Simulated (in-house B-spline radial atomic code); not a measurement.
Zn. Computed with a B-spline radial atomic code. Model: all-electron spherical atom, spin shells full or empty, radial basis limit, no spin-orbit coupling: exact exchange with a local potential (Slater, KLI or optimised effective potential, whose far tail is KLI's), no correlation.

The run also made RPA and GW results, which its time includes.

The Slater potential averages the orbital exchange potentials with the orbital densities as weights, KLI adds orbital constants, and the optimised effective potential minimises the exact-exchange energy among local potentials. So their energies lie above Hartree-Fock in the order OEP, KLI, Slater. All fall off as −1/r, unlike LDA and GGA exchange.

Command:
```bash
python run_gw.py task.json out
```
Settings (nuclear radius in fm, other lengths in bohr, energies in hartree):
```
Z                      30
electrons              30
configuration          [Ar] 3d10 4s2
hamiltonian            x2c
method                 slater
lmax                   9
rms_radius             3.9283
spin_polarised         False
box_radius             40
intervals              109
ion_configuration      [Ar] 3d10 4s1
```

Time taken, with all properties: 25 s on 1 thread of Arm Neoverse N1, on a shared host.

Given: hamiltonian one-electron scalar X2C; mean-field start Slater potential.

Computed: energy above Hartree-Fock 276.89 millihartree.

```tsv
radius (bohr)	r times exchange potential (hartree bohr)
0.00167	-0.053694
0.00209	?
0.00262	-0.083972
0.00328	-0.10483
0.00411	-0.13082
0.00515	-0.16292
0.00646	-0.20255
0.00809	-0.25042
0.0101	-0.30706
0.0127	-0.37606
0.0159	-0.45412
0.02	-0.54288
0.025	-0.63457
0.0314	-0.72734
0.0393	-0.80812
0.0492	-0.86518
0.0617	-0.88614
0.0773	-0.88587
0.0969	-0.93004
0.121	-1.0522
0.152	-1.2152
0.191	-1.3494
0.239	?
0.3	-1.3067
0.376	-1.2297
0.471	-1.3792
0.59	-1.6048
0.739	-1.7437
0.926	-1.7371
1.16	-1.5926
1.46	-1.3506
1.82	-1.1327
2.29	-1.0213
2.86	-0.99819
3.59	-0.99997
4.5	-1.0021
5.64	-1.0017
```

Q: What belongs in the row 0.00209?

A: r times exchange potential (hartree bohr): -0.06711.

Q: What belongs in the row 0.239?

A: r times exchange potential (hartree bohr): -1.3933.

```csv
occupied,level (hartree),Hartree-Fock level (hartree)
1s,-354.5,-357.57
2s,-43.894,-45.33
2p,-38.368,-39.136
3s,-5.155,-5.7978
3p,?,?
3d,-0.73387,-0.76135
4s,-0.36494,-0.29855
```

Q: What belongs in the row 3p?

A: level (hartree): -3.4773; Hartree-Fock level (hartree): -3.8761.

```tsv
empty	level (hartree)
4p	-0.15925
5s	-0.096669
5p	?
4d	-0.056125
```

Q: What belongs in the row 5p?

A: level (hartree): -0.062853.

The highest level, 4s, differs from Hartree-Fock by -1.8 eV and the deepest, 1s, by +83.3 eV: the Slater potential lacks the response part and is deeper than the optimised one throughout, so the top level comes too deep.
